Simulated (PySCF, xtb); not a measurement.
C2H6F2Si, SMILES F[C@@H]([SiH2]F)C.

xtb 6.7.1 with GFN2-xTB at its own geometry gives an orbital gap of 5.48 eV and a dipole moment of 3.02 D.

The structure is a stationary point at ωB97X-D3(BJ)/def2-SVP. The structure was generated by enumeration; whether it is a known compound was not checked. The values are those of a single conformer.

Q: What does B3LYP/def2-TZVP in PySCF give? (The exact figures need the calculation; the answer reports its results.)

A: gap 8.08 eV (levels -8.31 and -0.23 eV), dipole 2.65 D.
